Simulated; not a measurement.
# Molecular dynamics of BBrFH₃

Input:

```yaml
crystal:
  periodic: [false, false, false]
  atoms:
    - { symbol: B, position_ang: [0.010383, -0.173751, 0.039827] }
    - { symbol: F, position_ang: [0.006349, 0.125026, 1.549404] }
    - { symbol: H, position_ang: [1.063496, 0.10899, -0.452298] }
    - { symbol: H, position_ang: [-1.062515, 0.040006, -0.444298] }
    - { symbol: Br, position_ang: [0.082325, -2.335135, 0.558719] }
    - { symbol: H, position_ang: [0.044662, -1.048336, 1.670947] }
basis:
  gaussian: { orbitals: def2-SVP }
hamiltonian:
  xc: b3lyp
md:
  timestep: 0.5
  n_steps: 200
  ensemble: nve
  temperature: 100.0
  initial_velocities: maxwell_boltzmann
  seed: 7466
```

Command:

```bash
$ dft run input.yaml --threads 1 --pin off --max-ram 2048MiB --backend cpu --events-out ev --progress --plain --runs-dir out
```

It starts at the highest image of a converged band, a first-order saddle point between two minima.

Output, in part (one step line in 7, the closing report, with atoms numbered from 0):

```
md step     0: t =     0.00 fs  T =   100.0 K  F+E_penalty+E_count = -73478.13632293 eV  E_kin = 0.051704 eV  conserved = -73478.08461893 eV  (24 SCF iters)
md step     7: t =     3.50 fs  T =    74.1 K  F+E_penalty+E_count = -73478.12283268 eV  E_kin = 0.038321 eV  conserved = -73478.08451201 eV  (29 SCF iters)
md step    14: t =     7.00 fs  T =    93.3 K  F+E_penalty+E_count = -73478.13272336 eV  E_kin = 0.048245 eV  conserved = -73478.08447838 eV  (28 SCF iters)
md step    21: t =    10.50 fs  T =   244.0 K  F+E_penalty+E_count = -73478.21062185 eV  E_kin = 0.126175 eV  conserved = -73478.08444646 eV  (28 SCF iters)
md step    28: t =    14.00 fs  T =   548.4 K  F+E_penalty+E_count = -73478.36813474 eV  E_kin = 0.283538 eV  conserved = -73478.08459714 eV  (28 SCF iters)
md step    35: t =    17.50 fs  T =   874.0 K  F+E_penalty+E_count = -73478.53653102 eV  E_kin = 0.451879 eV  conserved = -73478.08465159 eV  (29 SCF iters)
md step    42: t =    21.00 fs  T =  1111.4 K  F+E_penalty+E_count = -73478.65946445 eV  E_kin = 0.574648 eV  conserved = -73478.08481687 eV  (29 SCF iters)
md step    49: t =    24.50 fs  T =  1202.1 K  F+E_penalty+E_count = -73478.70618095 eV  E_kin = 0.621537 eV  conserved = -73478.08464387 eV  (29 SCF iters)
md step    56: t =    28.00 fs  T =  1340.7 K  F+E_penalty+E_count = -73478.77793306 eV  E_kin = 0.693201 eV  conserved = -73478.08473237 eV  (29 SCF iters)
md step    63: t =    31.50 fs  T =  1395.6 K  F+E_penalty+E_count = -73478.80624465 eV  E_kin = 0.721568 eV  conserved = -73478.08467691 eV  (43 SCF iters)
md step    70: t =    35.00 fs  T =  1347.9 K  F+E_penalty+E_count = -73478.78147977 eV  E_kin = 0.696914 eV  conserved = -73478.08456625 eV  (43 SCF iters)
md step    77: t =    38.50 fs  T =  1376.2 K  F+E_penalty+E_count = -73478.79614596 eV  E_kin = 0.711562 eV  conserved = -73478.08458358 eV  (34 SCF iters)
md step    84: t =    42.00 fs  T =  1474.2 K  F+E_penalty+E_count = -73478.84689002 eV  E_kin = 0.762230 eV  conserved = -73478.08465971 eV  (43 SCF iters)
md step    91: t =    45.50 fs  T =  1514.6 K  F+E_penalty+E_count = -73478.86774212 eV  E_kin = 0.783091 eV  conserved = -73478.08465101 eV  (32 SCF iters)
md step    98: t =    49.00 fs  T =  1529.8 K  F+E_penalty+E_count = -73478.87551276 eV  E_kin = 0.790964 eV  conserved = -73478.08454880 eV  (25 SCF iters)
md step   105: t =    52.50 fs  T =  1616.8 K  F+E_penalty+E_count = -73478.92066707 eV  E_kin = 0.835973 eV  conserved = -73478.08469378 eV  (25 SCF iters)
md step   112: t =    56.00 fs  T =  1643.3 K  F+E_penalty+E_count = -73478.93427239 eV  E_kin = 0.849649 eV  conserved = -73478.08462370 eV  (25 SCF iters)
md step   119: t =    59.50 fs  T =  1634.8 K  F+E_penalty+E_count = -73478.92986535 eV  E_kin = 0.845274 eV  conserved = -73478.08459123 eV  (24 SCF iters)
md step   126: t =    63.00 fs  T =  1686.8 K  F+E_penalty+E_count = -73478.95673634 eV  E_kin = 0.872151 eV  conserved = -73478.08458541 eV  (24 SCF iters)
md step   133: t =    66.50 fs  T =  1764.4 K  F+E_penalty+E_count = -73478.99699927 eV  E_kin = 0.912261 eV  conserved = -73478.08473814 eV  (25 SCF iters)
md step   140: t =    70.00 fs  T =  1710.6 K  F+E_penalty+E_count = -73478.96904288 eV  E_kin = 0.884460 eV  conserved = -73478.08458337 eV  (29 SCF iters)
md step   147: t =    73.50 fs  T =  1678.0 K  F+E_penalty+E_count = -73478.95207993 eV  E_kin = 0.867577 eV  conserved = -73478.08450326 eV  (23 SCF iters)
md step   154: t =    77.00 fs  T =  1777.6 K  F+E_penalty+E_count = -73479.00375342 eV  E_kin = 0.919084 eV  conserved = -73478.08466954 eV  (22 SCF iters)
md step   161: t =    80.50 fs  T =  1820.1 K  F+E_penalty+E_count = -73479.02578441 eV  E_kin = 0.941071 eV  conserved = -73478.08471379 eV  (24 SCF iters)
md step   168: t =    84.00 fs  T =  1734.3 K  F+E_penalty+E_count = -73478.98125670 eV  E_kin = 0.896687 eV  conserved = -73478.08456958 eV  (30 SCF iters)
md step   175: t =    87.50 fs  T =  1720.8 K  F+E_penalty+E_count = -73478.97423539 eV  E_kin = 0.889732 eV  conserved = -73478.08450296 eV  (24 SCF iters)
md step   182: t =    91.00 fs  T =  1837.9 K  F+E_penalty+E_count = -73479.03498278 eV  E_kin = 0.950258 eV  conserved = -73478.08472502 eV  (29 SCF iters)
md step   189: t =    94.50 fs  T =  1840.7 K  F+E_penalty+E_count = -73479.03635783 eV  E_kin = 0.951707 eV  conserved = -73478.08465073 eV  (29 SCF iters)
md step   196: t =    98.00 fs  T =  1764.2 K  F+E_penalty+E_count = -73478.99673830 eV  E_kin = 0.912176 eV  conserved = -73478.08456241 eV  (25 SCF iters)
md step   200: t =   100.00 fs  T =  1752.0 K  F+E_penalty+E_count = -73478.99039036 eV  E_kin = 0.905858 eV  conserved = -73478.08453213 eV  (25 SCF iters)
Total energy: -73478.99064422 eV, -2700.3031003264 hartree
Atom 0 at    -0.017147     1.327365     0.248124 Å, force    -0.243488     0.699538    -0.919459 eV/Å
Atom 1 at    -0.040216     1.447035     1.559289 Å, force     0.072343    -0.237621    -0.139589 eV/Å
Atom 2 at     1.001974     1.454471    -0.400586 Å, force     0.197832    -0.225305     0.514418 eV/Å
Atom 3 at    -1.047302     1.264596    -0.403647 Å, force    -0.023810    -0.251974     0.530737 eV/Å
Atom 4 at     0.094216    -2.848172     0.552588 Å, force     0.099444    -0.532771    -0.390470 eV/Å
Atom 5 at     0.321237    -3.965053    -0.355530 Å, force    -0.102321     0.548133     0.404362 eV/Å
Dipole moment:     0.043463    -0.241183    -0.226221 e Å
```

All steps were run. The conserved energy stayed within 0.037 meV per atom of its start (net change 0.015 meV per atom), so the integration is sound. The kinetic energy rose, since the run started high on the potential surface and went downhill. It ends in pieces (BFH2 + BrH), so much of that is their flight and rotation, not heat. A run of 0.1 ps of so small a system gives no equilibrium averages. The orbitals stay closed-shell, which can raise the energy where a bond breaks towards radicals; this wasn't checked here.

Between its relaxed ends the band would form B1–Br5, F2–H6 and break B1–F2, Br5–H6. These pairs go: B1–Br5 2.22 → 4.19 Å, F2–H6 1.18 → 5.75 Å, B1–F2 1.54 → 1.32 Å, Br5–H6 1.70 → 1.46 Å. In the last frame they stand as before the step (other bonds may differ from the relaxed reactants and products). It ends as BFH2 + BrH. Pairs count as bonded within 1.25 times the sum of covalent radii (0.12 Å more for H–H).

Last frame:

```xyz
6
Properties=species:S:1:pos:R:3
B -0.017 1.327 0.248
F -0.040 1.447 1.559
H 1.002 1.454 -0.401
H -1.047 1.265 -0.404
Br 0.094 -2.848 0.553
H 0.321 -3.965 -0.355
```

Time of the run: 8.4 min on 1 thread of Arm Neoverse V1, with other jobs on the host, peak memory 0.16 GiB.
